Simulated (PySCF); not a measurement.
A PySCF script (with the pyscf-properties extension) for the NMR shieldings of SMILES [GeH3][N](C)C, C2H9GeN, on a GFN2-xTB geometry:

```python
import basis_set_exchange as bse
import numpy as np
from pyscf import gto, dft
from pyscf.prop import nmr

atoms = """
C    -0.244182    1.457806    0.063692
N    -0.101731    0.062733   -0.290768
C    -1.309718   -0.688583   -0.029291
Ge    1.515550   -0.749002   -0.083982
H    -0.460839    1.604792    1.129951
H    -1.062631    1.900618   -0.510995
H     0.677898    1.985870   -0.178598
H    -1.594039   -0.679521    1.031187
H    -2.137561   -0.263703   -0.604176
H    -1.163309   -1.722944   -0.339776
H     2.502642    0.178394   -0.715552
H     1.400229   -2.044761   -0.819233
H     1.973303   -1.041211    1.329812
"""
names = dict.fromkeys(["C", "N", "Ge", "H"], "pcSseg-1")
basis = {el: gto.basis.parse(bse.get_basis(n, elements=[el], fmt="nwchem")) for el, n in names.items()}
mol = gto.M(atom=atoms, basis=basis, charge=0, verbose=0)
mf = dft.RKS(mol, xc="PBE0")
mf.grids.level = 2
mf.grids.alignment = dft.numint.BLKSIZE   # the property module wants whole blocks of grid points
mf.conv_tol = 1e-9
mf.kernel()

calc = nmr.RKS(mf)   # GIAO
C = mf.mo_coeff
Co = C[:, mf.mo_occ > 0]
resp = mf.gen_response(singlet=True, hermi=2)
def vind(x):   # induced exchange potential for any number of trial vectors
    d = np.einsum("pi,xij,qj->xpq", C, 2 * x.reshape(-1, C.shape[1], Co.shape[1]), Co, optimize=True)
    return np.einsum("xpq,pi,qj->xij", resp(d - d.transpose(0, 2, 1)), C, Co, optimize=True).ravel()
mo1, _ = nmr.rhf.solve_mo1(calc, with_cphf=vind)
sigma = calc.kernel(mo1)
for i, s in enumerate(sigma):   # ppm
    print("%2d %-2s %9.2f" % (i, mol.atom_pure_symbol(i), np.trace(s) / 3))
```

Task: Give the expected output.

Result: 
```
 0 C     141.93
 1 N     254.55
 2 C     141.96
 3 Ge   1443.72
 4 H      29.25
 5 H      29.10
 6 H      28.91
 7 H      29.25
 8 H      29.10
 9 H      28.91
10 H      27.53
11 H      27.53
12 H      27.08
```

These numbers come from an equivalent density-fitted implementation of the same equations, which agrees with the script to about 0.01 ppm for H and up to a few tenths of a ppm for heavy atoms, so last digits may differ.

Relativistic effects, spin–orbit coupling among them, are left out; they matter for Ge and for the light atoms bonded to it.

Size and cost of the density-fitted run: 137 basis functions, 16 s wall time on 1 thread of an Intel Xeon Platinum 8488C, shared host; peak memory 0.73 GiB.
